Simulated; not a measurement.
A geometry optimisation was started from the structure below. SiH(CH3)3, start shape: tetrahedral.

```xyz
14

Si     0.0000     0.0000     0.5360
H      0.0000     0.0000     2.0385
C      1.8655     0.0000    -0.1236
H      2.5510     0.0000     0.7239
H      2.0373    -0.8898    -0.7292
H      2.0373     0.8898    -0.7292
C     -0.9327     1.6155    -0.1236
H     -0.5110     1.9126    -1.0838
H     -1.9941     1.3989    -0.2449
H     -0.8077     2.4264     0.5941
C     -0.9327    -1.6155    -0.1236
H     -0.5110    -1.9126    -1.0838
H     -0.8077    -2.4264     0.5941
H     -1.9941    -1.3989    -0.2449
```
Charge 0, spin multiplicity 1.

Q: Describe the outcome of relaxing it with PBE0/def2-TZVP, restricted.

A: After 10 energy evaluations the energy has fallen by 29.10 kJ/mol and the intended bonds are there, in a shape that is tetrahedral. The end point (Cs): first-order saddle, 158i cm⁻¹. The lowest imaginary mode moves mainly H4, H5, H6. The symmetry of the start probably held the run here.
Pushed off the saddle, the structure relaxes by a further 6.01 kJ/mol and now the bonds are those of the previous point, in a shape that is tetrahedral (now against before: another conformation, C–Si–C–H torsions 59° against 1/59°). The end point (C3v): minimum.

Final geometry:
Bond lengths (Å): Si1–H2 1.495, Si1–C3 1.875, Si1–C7 1.875, Si1–C11 1.875, C3–H4 1.093, C3–H5 1.094, C3–H6 1.093, C7–H8 1.094, C7–H9 1.093, C7–H10 1.093, C11–H12 1.094, C11–H13 1.093, C11–H14 1.093; angles (°): H2–Si1–C3 108.5, H2–Si1–C7 108.5, H2–Si1–C11 108.5, C3–Si1–C7 110.5, C3–Si1–C11 110.5, C7–Si1–C11 110.4, Si1–C3–H4 111.1, Si1–C3–H5 111.0, Si1–C3–H6 111.1, H4–C3–H5 107.8, H4–C3–H6 107.8, H5–C3–H6 107.8, Si1–C7–H8 111.0, Si1–C7–H9 111.1, Si1–C7–H10 111.1, H8–C7–H9 107.8, H8–C7–H10 107.8, H9–C7–H10 107.8, Si1–C11–H12 111.0, Si1–C11–H13 111.1, Si1–C11–H14 111.1, H12–C11–H13 107.8, H12–C11–H14 107.8, H13–C11–H14 107.8.

Bonds are judged by distance (1.2 times the sum of covalent radii, 1.32 for bridging hydrogen, 1.5 where pieces are held stiffly; atoms across a flat four-ring of two O, N, S or halogen bridges, and doubly bridged s-block atoms, are not joined).
